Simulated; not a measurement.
Reaction (formal hydrolysis of a B–S bond): `SB1N=CO1` + H₂O → `OB1N=CO1` + H₂S

Calculated with an electronic-structure code (gas phase, PBE0-D4/def2-TZVP geometries, no zero-point term in ΔE). CCSD(T)/CBS is the MP2 limit (def2-TZVPP, def2-QZVPP) plus CCSD(T) − MP2 in def2-TZVPP, frozen cores. This one scheme is used for every species. DFT in def2-TZVPP. One conformer a species, not always the lowest.

`SB1N=CO1`:

```xyz
7

S     1.330    1.630    0.627
B     0.339    0.249    0.134
N    -1.073    0.022   -0.288
C    -0.601   -1.162   -0.353
O     0.740   -1.123    0.019
H     0.315    2.502    0.493
H    -1.049   -2.117   -0.632
```

H₂O:

Cartesian coordinates in Å:
```
O 0.323 0.069 -0.207
H -0.415 -0.496 -0.447
H 0.093 0.427 0.653
```

`OB1N=CO1`:

```xyz
7

O    -0.872    1.504    0.580
B    -0.210    0.426    0.178
N    -0.475   -0.787   -0.654
C     0.740   -0.978   -0.313
O     1.151    0.083    0.483
H    -1.777    1.533    0.257
H     1.443   -1.781   -0.533
```

H₂S:

Cartesian coordinates in Å:
```
S -0.299 -0.026 -0.542
H 0.940 0.341 -0.181
H -0.641 -0.314 0.723
```

| species | PBE-QIDH energy (Eh) |
| --- | --- |
| `SB1N=CO1` | -591.96620 |
| H₂O | -76.37259 |
| `OB1N=CO1` | -269.18731 |
| H₂S | -399.17744 |

Question: Work out ΔE.

Answer: ΔE = (-269.18731) + (-399.17744) − (-591.96620) − (-76.37259) = -0.02596 Eh = -68.2 kJ/mol. CCSD(T)/CBS gives -65.7 kJ/mol.

Question: What do rigid-rotor, harmonic-oscillator terms from PBE0-D4/def2-TZVP frequencies (298.15 K, 1 bar) make of the CCSD(T)/CBS value? (Estimate.)

Answer: the program gave: ΔZPE = -2.3 kJ/mol, ΔH = -69.5 kJ/mol, ΔS = -1 J/(mol·K), ΔG = -69.3 kJ/mol.

Largest T1 diagnostic among the species: 0.016.

At CCSD(T), def2-SVP lies −20.6 kJ/mol from the extrapolated value and def2-TZVPP −3.6 kJ/mol. From PBE to PBE0 (25 % exact exchange), in def2-TZVPP and without D4, ΔE moves by −3.7 kJ/mol. The D4 term adds +4.8 kJ/mol with B3LYP and +2.6 kJ/mol with PBE0; it sums over pairs of atoms, weighted by their polarisabilities, and B3LYP, whose exchange is more repulsive, gets the larger term.

B3LYP here is the variant with VWN-RPA as its local correlation; programs differ in this.

Wall times of runs on species here (3 to 7 atoms): PBE0-D4/def2-TZVPP single point (4 runs), 0.2 to 3.1 s each; CCSD(T)/def2-SVP single point (4 runs), 0.15 to 3.4 s each; CCSD(T)/def2-QZVPP single point (2 runs), 1.4 to 8 s each; MP2/def2-QZVPP single point (2 runs), 10 to 18 s each; CCSD(T)/def2-TZVPP single point (4 runs), 0.3 to 74 s each; PBE0-D4/def2-TZVP vibrational analysis (4 runs), 0.8 s to 1.8 min each. They ran on 2 threads of Arm Neoverse V1 or Intel Xeon Platinum 8581C (where recorded). Some hosts were shared, so the times are rough. The program was a development build.
